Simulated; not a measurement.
Computed with an electronic-structure code on PBE0-D4/def2-TZVP structures; ΔE is electronic, products minus reactants. CCSD(T)/CBS adds triple-zeta CCSD(T) − MP2 to the extrapolated MP2 energy (def2 sets, frozen cores). DFT in def2-TZVPP. B3LYP here is the variant with VWN-RPA as its local correlation; programs differ in this. For Br outer-core shells are correlated without core-valence functions, which leaves a few kJ/mol of doubt a bond. Scalar relativity is left out up to krypton. Each species was taken in one conformer, which may not be the lowest.

`F[SiH](F)Br` + `CCNC` → `CN[SiH](F)Br` + `CCF`  (formal exchange of groups at the Si–F bond)

```
             level  ΔE (kJ/mol)
           PBE0-D4         83.2
          B3LYP-D4         81.5
               PBE         83.0
             B3LYP         84.1
   CCSD/def2-TZVPP         91.6
CCSD(T)/def2-TZVPP         91.7
     HF/def2-QZVPP         88.1
    CCSD/CBS(def2)         91.4
```

Q: What does CCSD(T)/CBS give? (Estimate.)

A: The calculation gave: +91.6 kJ/mol. The listed levels differ from it by -8.4, -10.1, -8.6, -7.5, 0.0, 0.1, -3.5, -0.2 kJ/mol.

Largest T1 diagnostic among the species: 0.010.

In def2-TZVPP, CCSD(T) changes the Hartree–Fock value by +5.6 kJ/mol (the triples alone add +0.1 kJ/mol) and MP2 changes it by +10.3 kJ/mol.

CCSD(T)/CBS has its own doubt, a few kJ/mol and more with outer-core shells, so smaller differences from it don't rank the levels.

Wall-clock times of runs on species here (5 to 13 atoms): PBE0-D4/def2-TZVPP single point (4 runs), 1.6 to 4.6 s each; PBE0-D4/def2-TZVP relaxation (4 runs), 9.5 s to 2.3 min each; MP2/def2-QZVPP single point (4 runs), 10 to 30 s each; CCSD(T)/def2-TZVPP single point (4 runs), 9.5 s to 4.9 min each. They ran on 2 to 4 threads of Arm Neoverse V1 (where recorded). Some hosts were shared, and the program was a development build.
